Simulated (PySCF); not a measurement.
A species of formula C5H10Ge has this rotational fingerprint, computed with PBE0-D3(BJ)/def2-SVP geometry optimisation, gas phase (PySCF 2.14.0):

- Rotational constants: A = 2904, B = 1808, C = 1807 MHz
- Dipole components: |μa| = 0.74 D, |μb| = 0.01 D, |μc| = 0.01 D
- Inertial defect: -173.91 u·Å²
- κ: -1.00

Task: Which candidate fits, each taken in the one conformer that was computed?
A. `[CH2:1]=[CH:2][GeH:3]1[CH2:4][CH2:5][CH2:6]1` with C1–C2–Ge3–C4 135°, C2–Ge3–C4–C5 133°, Ge3–C4–C5–C6 -22°, C4–C5–C6–Ge3 22°, C2–Ge3–C6–C5 -133°
B. Ge(CCH)Me3, `C#[C][Ge]([CH3])([CH3])[CH3]`
C. `[CH3][GeH]1[CH2]C=C[CH2]1`

Result: B. It is C#[C][Ge]([CH3])([CH3])[CH3]. The candidates at the same level (rigid rotor, commonest isotopes):

```tsv
SMILES	A (MHz)	B (MHz)	C (MHz)	μa (D)	μb (D)	μc (D)	Δ (u·Å²)	point group	rotor
C#[C][Ge]([CH3])([CH3])[CH3]	2904	1808	1807	0.74	0.01	0.01	-173.91	–	–
C=[CH][GeH]1[CH2]C[CH2]1	6705	1503	1414	0.32	0.00	0.36	-54.21	Cs	near-prolate asymmetric top
[CH3][GeH]1[CH2]C=C[CH2]1	4294	1998	1683	0.32	0.00	0.39	-70.27	Cs	asymmetric top
```

`[CH3][GeH]1[CH2]C=C[CH2]1` has A 48 % too high; `C=[CH][GeH]1[CH2]C[CH2]1` has A 131 % too high. No structure here is proved a minimum.

Time and hardware: 3 timed runs behind this (PBE0-D3(BJ)/def2-SVP geometry optimisation; inputs of 16 atoms) needed 38 s to 1.7 min of wall time each, on one thread of Arm Neoverse V1 or Intel Xeon Platinum 8488C (where recorded). Some hosts were shared with other jobs.
